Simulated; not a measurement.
`C=C(F)BC` → `B/C(C)=C/F`  (isomerisation)

Computed with an electronic-structure code on PBE0-D4/def2-TZVP structures; ΔE is electronic, products minus reactants. CCSD(T)/CBS is the MP2 limit (def2-TZVPP, def2-QZVPP) plus CCSD(T) − MP2 in def2-TZVPP, frozen cores. DFT in def2-TZVPP. HSE06 is defined as in plane-wave codes. One conformer a species, not always the lowest.

```csv
level,ΔE (kJ/mol),difference from CCSD(T)/CBS
LDA (SPW92),25.2,-2.8
PBE-D4,26.4,-1.6
BLYP-D4,28.2,0.2
PBE0-D4,26.2,-1.8
r2SCANh-D4,27.8,-0.2
HSE06-D4,26.1,-1.9
BHLYP-D4,27.8,-0.2
revPBE,27.5,-0.5
r2SCAN,28.1,0.1
r2SCAN0,27.5,-0.5
CAM-B3LYP,29.5,1.5
LC-ωPBE,28.4,0.4
CCSD(T)/def2-SVP,21.3,-6.7
MP2/def2-TZVPP,21.9,-6.1
SCS-MP2/def2-QZVPP,23.3,-4.7
HF/CBS(def2),25.6,-2.4
CCSD(T)/CBS,28.0,0
```

Largest T1 diagnostic among the species: 0.012.

At CCSD(T), def2-SVP lies −6.7 kJ/mol from the extrapolated value and def2-TZVPP −1.8 kJ/mol. Leaving LDA and LC-ωPBE aside and taking each functional with its dispersion term where it has one, the values, not all of them listed here, spread over 6.3 kJ/mol, from PBE-QIDH to B97M-V.

CCSD(T)/CBS has its own doubt, a few kJ/mol and more with outer-core shells, so smaller differences from it don't rank the levels.

Wall-clock times of runs on species here (11 atoms): BLYP-D4/def2-TZVPP single point (2 runs), 1 to 1.5 s each; PBE0-D4/def2-TZVP vibrational analysis (2 runs), 59 to 93 s each. They ran on 4 threads of Intel Xeon 6975P-C (where recorded). Some hosts were shared, so the times are rough. The program was a development build.
